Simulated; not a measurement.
Isoelectronic series with 2 electrons, all held in the configuration [He], which need not be the ground one along the series. All-electron calculation, scalar-relativistic Kohn-Sham, LDA (Slater exchange, Perdew-Wang correlation), spin-unpolarised, spherical densities, finite nucleus; Fermi nuclear charge, rms radius of each element as measured or else 0.836 A^(1/3) + 0.57 fm. Program: a radial shooting solver on a logarithmic mesh with Libxc functionals. Total energies (hartree) and orbital eigenvalues (hartree):

ion	E (hartree)	1s
Ar16+	-312.86616	-146.9633
Fe24+	-663.79841	-318.0227
Se32+	-1149.94928	-556.5802
Mo40+	-1776.84262	-865.3550
Sn48+	-2552.03700	-1248.076
Ce56+	-3485.6198	-1709.723
Dy64+	-4590.8974	-2256.872
W72+	-5885.6407	-2898.303
Pb80+	-7393.5642	-3645.730
Th88+	-9146.5929	-4514.917
Cf96+	-11190.7624	-5528.572
Sg104+	-13590.0554	-6718.226
Fl112+	-16439.8682	-8130.809

Run times: 13 timed runs behind this needed 0.02 to 0.03 s of wall time each (median 0.03 s), on one thread (processor not recorded).
